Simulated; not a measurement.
Computed with an electronic-structure code on PBE0-D4/def2-TZVP structures; ΔE is electronic, products minus reactants. CBS: MP2 limit from def2 TZ/QZ plus the TZ coupled-cluster correction, frozen cores. This one scheme is used for every species. DFT in def2-TZVPP. B3LYP here is the variant with VWN-RPA as its local correlation; programs differ in this. Each species was taken in one conformer, which may not be the lowest.

Reaction (ligand exchange at a B–N bond): `CBN[SiH2]C` + PH₃ → `CBP` + `C[SiH2]N`

Task: Is it downhill or uphill in electronic energy at CCSD(T)/CBS, and by how much? (Best estimate.)

Result: the program gave: Uphill: ΔE = +26.3 kcal/mol.

Task: What do these levels give: revPBE-D4, B3LYP-D4, PBE, RPA@PBE/def2-TZVPP, HF/def2-TZVPP, CCSD(T)/def2-TZVPP? (An estimate is asked.)

Result: Computed: revPBE-D4 24.9, B3LYP-D4 27.0, PBE 23.7, RPA@PBE/def2-TZVPP 28.0, HF/def2-TZVPP 26.7, CCSD(T)/def2-TZVPP 27.3 kcal/mol.

Largest T1 diagnostic among the species: 0.015.

From BLYP to BHLYP (50 % exact exchange), in def2-TZVPP and without D4, ΔE moves by +1.5 kcal/mol. Leaving LDA and LC-ωPBE aside and taking each functional with its dispersion term where it has one, the values, not all of them listed here, spread over 3.0 kcal/mol, from PBE-D4 to CAM-B3LYP-D4. LDA lies +2.3 kcal/mol from PBE without D4.

Wall times of runs on species here (4 to 15 atoms): revPBE-D4/def2-TZVPP single point (4 runs), 0.55 to 2.4 s each; PBE0-D4/def2-TZVP vibrational analysis (4 runs), 8.5 s to 3.6 min each. They ran on 2 to 4 threads of Arm Neoverse V2 or Intel Xeon Platinum 8375C (where recorded). Some hosts were shared, and the program was a development build.
